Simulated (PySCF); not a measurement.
Several orderings of computed values.

All species are isolated and taken at one optimised geometry, non-relativistic unless stated. Electronic properties by PySCF.

The conformers computed, where there is a choice (atom-mapped SMILES and torsion angles):
- `[CH3:1][CH2:2][CH2:3][c:4]1[cH:5][cH:6][n:7][s:8]1`: C1–C2–C3–C4 -65°, C2–C3–C4–C5 -76°
- `[CH3:1][O:2][C:3]([F:4])([O:5][CH3:6])[C:7]([F:8])([F:9])[F:10]`: C1–O2–C3–F4 -59°, O2–C3–O5–C6 63°, O2–C3–C7–F8 -168°
- `[SH:1][c:2]1[cH:3][cH:4][s:5][cH:6]1`: H–S1–C2–C3 0°
- `[CH3:1][O:2][C:3]1=[CH:4][SiH2:5][CH:6]=[CH:7]1`: C1–O2–C3–C4 0°
- `[F:1][C:2]([F:3])([F:4])[C:5]([F:6])([F:7])[CH2:8][Cl:9]`: F1–C2–C5–F6 -167°, C2–C5–C8–Cl9 -56°
- `[CH3:1][CH:2]([CH3:3])[c:4]1[cH:5][cH:6][s:7][n:8]1`: C1–C2–C4–C5 -61°
- `[O:1]=[CH:2][CH2:3][CH2:4][O:5][C:6]([F:7])([F:8])[F:9]`: O1–C2–C3–C4 0°, C2–C3–C4–O5 180°, C3–C4–O5–C6 180°, C4–O5–C6–F7 60°
- `[CH3:1][C:2]#[C:3][C:4](=[S:5])[N:6]([CH3:7])[CH3:8]`: C3–C4–N6–C7 0°
- `[CH3:1][O:2][C@:3]1([C:4]([F:5])([F:6])[F:7])[CH2:8][O:9]1`: C1–O2–C3–C4 -85°, O2–C3–C4–F5 -175°
- `[CH2:1]=[CH:2][c:3]1[n:4][cH:5][cH:6][n:7][c:8]1[F:9]`: C1–C2–C3–N4 0°

The conformers of `FC1=CC[PH2+]C1` aren't listed.

Question: Rank by HOMO–LUMO gap, lowest first (PBE0/def2-SVPD at GFN2-xTB geometries).
A. `FC(F)(F)C(F)(F)CCl`
B. `SC1=CSC=C1`
C. `CC(C)C1=NSC=C1`
D. `COC1=C[SiH2]C=C1`
E. `COC(F)(OC)C(F)(F)F`
F. `FC1=CC[PH2+]C1`
G. `CCCc1ccns1`

Answer: D (5.22 eV), B (5.69 eV), C (6.50 eV), G (6.61 eV), F (6.79 eV), A (8.99 eV), E (9.53 eV).

Question: By how much do the two ends of that ranking differ?

Answer: By 4.31 eV, between `COC(F)(OC)C(F)(F)F` and `COC1=C[SiH2]C=C1`.

Question: Rank by HOMO energy, lowest first (PBE0/def2-SVPD at GFN2-xTB geometries).
A. `CCCc1ccns1`
B. `COC1=C[SiH2]C=C1`
C. `O=CCCOC(F)(F)F`
D. `C1C[PH2+]CC=1F`
E. `FC(F)(F)C(F)(F)CCl`
F. `c1snc(c1)C(C)C`
G. `COC(F)(OC)C(F)(F)F`

Answer: D (-12.12 eV), E (-9.32 eV), G (-8.99 eV), C (-8.13 eV), A (-7.46 eV), F (-7.29 eV), B (-6.40 eV).

Question: By how much do the two ends of that ranking differ?

Answer: By 5.72 eV, between `COC1=C[SiH2]C=C1` and `FC1=CC[PH2+]C1`.

Question: Rank by smallest rotational constant, lowest first (GFN2-xTB).
A. `CC#CC(=S)N(C)C`
B. `CC(C)c1ccsn1`
C. `C=C1C=CO[SiH2]C1`
D. `O=[SH](=O)Cl`
E. `CO[C@]1(C(F)(F)F)CO1`
F. `O=CCCOC(F)(F)F`
G. `FC(F)(F)C(F)(F)CCl`

Answer: F (0.683 GHz), A (0.778 GHz), G (0.986 GHz), B (1.043 GHz), E (1.253 GHz), C (1.430 GHz), D (2.936 GHz).

Question: Give the two extremes of that set in cm⁻¹.

Answer: `O=CCCOC(F)(F)F`: 0.0228 cm⁻¹; `O=[SH](=O)Cl`: 0.0979 cm⁻¹.

Question: Rank by static isotropic polarisability, highest first (PBE0/def2-SVPD at GFN2-xTB geometries).
A. `C(F)(F)(F)OCCC=O`
B. `CC(C)c1ccsn1`
C. `Sc1ccsc1`
D. `c1cnsc1CCC`

Answer: B (93.5 au), D (91.9 au), C (84.0 au), A (58.5 au).

Question: By how much do the two ends of that ranking differ?

Answer: By 35.0 au, between `CC(C)c1ccsn1` and `O=CCCOC(F)(F)F`.

Question: Rank by dipole moment, lowest first (PBE0/def2-SVPD at GFN2-xTB geometries).
A. `COC(F)(OC)C(F)(F)F`
B. `CC(C)C1=NSC=C1`
C. `c1sccc1S`
D. `C1[SiH2]C=C(C=1)OC`
E. `C=CC1=NC=CN=C1F`
F. `CCCc1ccns1`
G. `C(Cl)C(C(F)(F)F)(F)F`

Answer: D (1.07 D), C (1.25 D), E (1.67 D), G (2.05 D), B (2.24 D), F (3.04 D), A (3.34 D).

Question: By how much do the two ends of that ranking differ?

Answer: By 2.27 D, between `COC(F)(OC)C(F)(F)F` and `COC1=C[SiH2]C=C1`.

Question: Rank by electronic spatial extent ⟨r²⟩ about the centre of nuclear charge, lowest first (PBE0/def2-SVPD at GFN2-xTB geometries).
A. `CC(C)C1=NSC=C1`
B. `COC1=C[SiH2]C=C1`
C. `C(C(F)(F)F)(OC)(OC)F`
D. `O=CCCOC(F)(F)F`
E. `c1scc(c1)S`

Answer: E (878 bohr²), B (1006 bohr²), A (1226 bohr²), C (1239 bohr²), D (1552 bohr²).

Question: Give the two extremes of that set in Å².

Answer: `Sc1ccsc1`: 246 Å²; `O=CCCOC(F)(F)F`: 435 Å².

Run times: 13 timed runs behind this (inputs of 5 to 17 atoms) needed 5.9 s to 1.9 min of wall time each (median 55 s), on one thread of various AMD EPYC, Arm Neoverse and Intel Xeon processors (where recorded). Some hosts were shared with other jobs, which can slow a run.
